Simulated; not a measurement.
An input meant for Au(CO)(vinyl) (C3H3AuO) (charge 0, singlet; atoms displaced at random, 0.03 Å in each coordinate).

```yaml
crystal:
  periodic: [false, false, false]
  atoms:
    - {symbol: Au, position_ang: [-0.240376, -0.704782, 2.001989]}
    - {symbol: C, position_ang: [-0.162636, -0.708317, 5.769040]}
    - {symbol: O, position_ang: [-0.333429, -0.624815, 7.906749]}
    - {symbol: C, position_ang: [-0.166904, -0.816142, -1.828507]}
    - {symbol: C, position_ang: [0.371869, 1.161106, -3.265884]}
    - {symbol: H, position_ang: [-0.605236, -2.494732, -2.707720]}
    - {symbol: H, position_ang: [0.747958, 3.062906, -2.616569]}
    - {symbol: H, position_ang: [0.274830, 1.112366, -5.379087]}
basis:
  gaussian: {orbitals: def2-SVP}
hamiltonian: {xc: {name: B97M-V}}
scf: {omitted_lower_state_checks: [starts]}
output: {forces: true}
```

```sh
$ dft run in.yaml --threads 4 --pin off --events-out ev --progress --plain --max-ram 3916MiB
```

Shortened log:

```
Functional definition: B97M-V
1111 factors; their error is unknown
mean field evaluation 1: about -8836.4512 eV, gradient 8.9e1 eV
mean field evaluation 2: about -7596.0522 eV, gradient 3.3e2 eV
mean field evaluation 4: about -8644.6755 eV, gradient 1.6e2 eV
mean field evaluation 8: about -8862.6187 eV, gradient 2.5e0 eV
mean field evaluation 16: about -8862.7559 eV, gradient 1.8e-5 eV
mean field -8862.75588972 eV, -325.7002715554 hartree, gradient 3.5e-6 eV, S^2 0.000000; 0 other end points of the search recorded, 0 dependent functions left out
reference -8862.75596710 eV, -325.7002743992 hartree; 24, 24 occupied and 79, 79 virtual orbitals, 1111 factors
Total energy: -8862.75596710 eV, -325.7002743992 hartree
Atom 0 at    -0.240376    -0.704782     2.001989 Å, force     0.080288    -0.050959    -0.185585 eV/Å
Atom 1 at    -0.162636    -0.708317     5.769040 Å, force    -0.463236     0.237500     6.763061 eV/Å
Atom 2 at    -0.333429    -0.624815     7.906749 Å, force     0.493744    -0.249498    -6.928330 eV/Å
Atom 3 at    -0.166904    -0.816142    -1.828507 Å, force    -0.997299    -1.040223    -1.650151 eV/Å
Atom 4 at     0.371869     1.161106    -3.265884 Å, force     0.841018     0.704600    -0.967735 eV/Å
Atom 5 at    -0.605236    -2.494732    -2.707720 Å, force     0.913558     2.751366     1.223683 eV/Å
Atom 6 at     0.747958     3.062906    -2.616569 Å, force    -0.801896    -2.612300    -0.971585 eV/Å
Atom 7 at     0.274830     1.112366    -5.379087 Å, force    -0.066176     0.259514     2.716642 eV/Å
Dipole moment:     0.010232     0.025401    -0.657975 e Å
Checks for a lower state left out: starts
```

In this input the coordinates are in bohr but typed as ångström. The run converged. The result belongs to that input, not to the species as meant.

In the def2 sets Au takes a core potential; there is no spin–orbit coupling.

Run time: the run behind this (8 atoms in its input) took 6.5 s (wall time) on 4 threads of Arm Neoverse V1. The host was shared, so the time is rough. The program was a development build.
